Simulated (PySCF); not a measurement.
**Substituent chemical shifts**

Parent skeleton `[F:1][C:2]([F:3])([F:4])[O:5][CH:6]1[CH2:7][CH2:8]1`; one hydrogen on atom 6 is replaced by X. Hydrogens on one atom are averaged.

- GIAO PBE0/pcSseg-1 shieldings
- coordinates at the GFN2-xTB level
- program: PySCF 2.14.0 with density-fitted response routines
- averaged over atoms made equivalent by symmetry, fast rotation or ring inversion, single conformer, no solvent model, non-relativistic Hamiltonian

Scale: ¹⁹F (σ = 170.95 ppm) against CFCl3; TMS for ¹³C (σ = 186.93 ppm), ¹H (σ = 31.72 ppm); ¹⁷O (σ = 336.08 ppm) against H2O (reference shieldings calculated alike).

Task: Order these by the shift of F1/F3/F4, most shielded first.
A. X = iPr
B. X = OC2H5
C. X = SO2CH3
D. X = CH2Cl

Result: B (-71.0 ppm), D (-69.0 ppm), C (-66.6 ppm), A (-64.0 ppm).

Task: Order these by the shift of H(C7)/H(C8), most shielded first.
A. X = OSiH3
B. X = iPr
C. X = CF3

Result: B (1.05 ppm), A (1.23 ppm), C (1.52 ppm).

Task: Order these by the shift of C7/C8, most shielded first.
A. X = CN
B. X = iPr
C. X = CH2Cl
D. X = CF3

Result: D (13.3 ppm), B (15.0 ppm), C (17.7 ppm), A (19.9 ppm).

Unscaled 19F shifts against computed CFCl3 carry errors that often reach 10 to 50 ppm. Experimental scales use liquid or dissolved standards, which lie at an offset from isolated H2O (liquid H2O: subtract about 36 ppm).

Cost: 7 timed runs behind this (PBE0/pcSseg-1 NMR shielding; inputs of 14 to 22 atoms) needed 30 to 84 s of wall time each (median 57 s), on one thread of Arm Neoverse V1 (where recorded). Some hosts were shared with other jobs.
